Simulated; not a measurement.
Values are calculated unless marked as measured or tabulated.
The einsteinium ion Es36+, configuration [Kr] 4d10 4f14 5s2 5p1.

Code: a radial shooting solver on a logarithmic mesh with Libxc functionals. Model: Dirac Kohn-Sham, exchange-only PBE, spin-unpolarised, spherical densities, finite nucleus; open shells fill j = l - 1/2 first; Fermi nuclear charge, rms radius 5.85 fm (estimated from 0.836 A^(1/3) + 0.57 fm).

Energy parts (hartree):
total: -33341.1777
kinetic: 42768.7105
electron-nucleus: -85010.8887
Hartree: 9399.4556
exchange: -498.4552

Orbitals (lengths in bohr, moments of r in powers of bohr):
orbital  occ.  eigenvalue (hartree)      <r>      <r^2>
1s1/2       2             -5136.987  0.01220  0.0002116
2s1/2       2             -1022.169  0.05030   0.003073
2p1/2       2             -991.2027  0.04023   0.002075
2p3/2       4             -787.1130  0.05145   0.003230
3s1/2       2             -295.0400   0.1313    0.01990
3p1/2       2             -280.5984   0.1226    0.01769
3p3/2       4             -232.4905   0.1426    0.02367
3d3/2       4             -209.7423   0.1224    0.01757
3d5/2       6             -200.3995   0.1281    0.01913
4s1/2       2             -107.7949   0.2813    0.08944
4p1/2       2             -101.0584   0.2778    0.08798
4p3/2       4             -87.73662   0.3144     0.1122
4d3/2       4             -77.07712   0.3067     0.1081
4d5/2       6             -74.65324   0.3170     0.1152
4f5/2       6             -60.68366   0.2963     0.1012
4f7/2       8             -59.99281   0.3010     0.1042
5s1/2       2             -52.54333   0.5340     0.3180
5p1/2       1             -49.55561   0.5416     0.3284
5p3/2       0             -45.12767   0.5945     0.3951

The highest occupied level is 5p1/2 at -1348.5 eV. The electron density at the nucleus is 1.121e+07 e/bohr^3. Summed over all electrons, <r^2> = 4.711 bohr^2, which gives a Langevin (diamagnetic) susceptibility term of -3.73 x 10^-6 cm^3/mol. The density falls to 0.001 e/bohr^3 at r = 1.20 bohr. For comparison, the ionisation energy in NIST's Atomic Spectra Database is 1360 eV (theoretical). In exact Kohn-Sham theory the highest level is minus the ionisation energy, but local and semilocal functionals leave it too shallow, through self-interaction and a potential that decays too fast; potentials with the right tail come closer.

Beside tabulated values, note that spin-unpolarised runs miss the spin-polarisation part of the exchange energy of open shells.

The calculation behind this took 0.13 s of wall time on one thread (processor not recorded).
